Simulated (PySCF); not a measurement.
A GIAO shielding run with PySCF (density fitting, non-relativistic, gas phase) on `[H]/N=C\[C@@H]([SiH3])C[SiH3]`, C₃H₁₁NSi₂:

```
{"job": {"kind": "nmr", "xc": "PBE0", "basis": "pcSseg-1"}, "charge": 0, "multiplicity": 1}
N     -0.890180     2.414642     0.226310
C     -0.513208     1.349298    -0.324968
C     -0.424314    -0.015568     0.251568
Si    -2.097460    -0.891447    -0.107588
C      0.747365    -0.813589    -0.323100
Si     2.437779    -0.082187     0.166200
H     -1.135481     2.314951     1.212322
H     -0.250180     1.429100    -1.377865
H     -0.316019     0.063688     1.339843
H     -3.181889    -0.120329     0.496959
H     -2.026593    -2.229438     0.482294
H     -2.273994    -0.988900    -1.555747
H      0.656156    -0.849744    -1.411034
H      0.685205    -1.847597     0.024461
H      3.490957    -0.890451    -0.450143
H      2.526812     1.305548    -0.285058
H      2.558046    -0.135946     1.625635
```

Hardware: 1 thread of an Arm Neoverse V2, shared host. The job also computes population analyses, field gradients.

Q: How large is the calculation?

A: 64 electrons, 171 basis functions and 929 auxiliary functions.

Q: How long does it take?

A: 23 s of wall time, with 13 SCF cycles and 5 response iterations. Times on a shared host scatter by some tens of per cent.
